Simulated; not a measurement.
Reactions of `C[Se][In]([F])[F]`.

Gas-phase electronic energies from the program, PBE0-D4/def2-TZVP geometries. CCSD(T)/CBS is the MP2 limit (def2-TZVPP, def2-QZVPP) plus CCSD(T) − MP2 in def2-TZVPP, frozen cores. This one scheme is used for every species, atoms too. Functionals use def2-TZVPP. No spin–orbit coupling; open shells (•) take unrestricted orbitals. Spin–orbit coupling would lower the free atoms: a little for C, F; clearly for Se; strongly for In. def2 core potentials past Kr. For As, Ga, In, Se outer-core shells are correlated without core-valence functions, so the limit isn't a true one: a few kJ/mol of doubt a bond, and 10 to 20 or more in all where bonds break to atoms. Scalar relativity is left out up to krypton. One conformer a species, not always the lowest.

```csv
reaction,r2SCAN-D4 (kJ/mol),B97M-V (kJ/mol),HF/CBS(def2) (kJ/mol),CCSD/CBS(def2) (kJ/mol),CCSD(T)/CBS(def2) (kJ/mol)
`C[Se][In]([F])[F]` + H₂ → `[F][In]([F])[SeH]` + CH₄,-76,-85,-98,-79,-74
`C[Se][In]([F])[F]` + H₂ → `C[SeH]` + `[F][InH][F]`,81,65,59,78,84
`C[Se][In]([F])[F]` + `[SiH3][AsH2]` → `C[AsH][SiH3]` + `[F][In]([F])[SeH]`,-15,-16,-16,-15,-15
`C[Se][In]([F])[F]` + `N=C=O` → `O=C=[N][In]([F])[F]` + `C[SeH]`,75,65,48,65,67
`C[Se][In]([F])[F]` + ethane → `CC[Se]C` + `[F][InH][F]`,139,132,146,140,139
`C[Se][In]([F])[F]` → C• + 2 F• + 3 H• + In• + Se•,2638,2624,1839,2597,2651
`C[Se][In]([F])[F]` + `[Cl][GaH2]` → `C[Se][GaH][Cl]` + `[F][InH][F]`,-16,-14,-6,-12,-13
`C[Se][In]([F])[F]` + `CCB(Cl)Cl` → `C[CH2][In]([F])[F]` + `C[Se]B(Cl)Cl`,51,56,80,53,48
`C[Se][In]([F])[F]` → `[CH2]` (triplet) + `[F][In]([F])[SeH]`,406,425,277,417,429
`C[Se][In]([F])[F]` + arsine → `C[Se][AsH2]` + `[F][InH][F]`,63,59,66,68,68
```

Largest T1 diagnostic: 0.018, for `N=C=O`.

Wall-clock times of runs on species here (2 to 12 atoms): PBE0-D4/def2-TZVPP single point (20 runs), 0.05 to 6 s each on 2 to 4 threads; PBE0-D4/def2-TZVP vibrational analysis (20 runs), 0.15 s to 2.8 min each on 2 to 4 threads, plus one NVIDIA H100 GPU for one of the runs. They ran on various AMD EPYC, Arm Neoverse and Intel Xeon processors (where recorded). Some hosts and some GPUs were shared with other jobs. The program was a development build.
